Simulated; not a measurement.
Results of a calculation; reference values are marked as such.
The protactinium ion Pa79+, configuration [Ne] 3s2 (the NIST ground configuration).

Level of theory: Dirac Kohn-Sham, LB94 model potential, spin-unpolarised, spherical densities, finite nucleus; Fermi nuclear charge, rms radius 5.6995 fm (a radial shooting solver on a logarithmic mesh with Libxc functionals).

Energy parts (eV):
part                   energy
kinetic             651899.42
electron-nucleus  -1186397.16
Hartree              34252.74
(The LB94 potential has no energy functional, so no total or exchange-correlation energy is given.)

Orbitals (lengths in bohr, moments of r in powers of bohr; r(max) is where P^2 peaks):
| orbital | occ. | eigenvalue (eV) | <r^4> | r(max) | small-component weight |
|---|---|---|---|---|---|
| 1s1/2 | 2 | -120899.4 | 2.060e-07 | 0.008281 | 1.24e-01 |
| 2s1/2 | 2 | -28551.64 | 0.00002654 | 0.04904 | 2.99e-02 |
| 2p1/2 | 2 | -27935.93 | 0.00001504 | 0.03496 | 3.00e-02 |
| 2p3/2 | 4 | -24184.84 | 0.00002735 | 0.04367 | 2.56e-02 |
| 3s1/2 | 2 | -11711.79 | 0.0007167 | 0.1323 | 1.20e-02 |
| 3p1/2 | 0 | -11500.94 | 0.0005786 | 0.1215 | 1.19e-02 |
| 3p3/2 | 0 | -10458.68 | 0.0008537 | 0.1366 | 1.07e-02 |
| 4s1/2 | 0 | -6308.496 | 0.007785 | 0.2620 | 6.37e-03 |

The highest occupied level is 3s1/2 at -11711.8 eV. The electron density at the nucleus is 5.695e+06 e/bohr^3. The density falls to 0.001 e/bohr^3 at r = 0.41 bohr. For comparison, the ionisation energy in NIST's Atomic Spectra Database is 11660 eV (theoretical). In exact Kohn-Sham theory the highest level is minus the ionisation energy, but local and semilocal functionals leave it too shallow, through self-interaction and a potential that decays too fast; potentials with the right tail come closer.

Cost: the run behind this needed 0.05 s of wall time on one thread (processor not recorded).
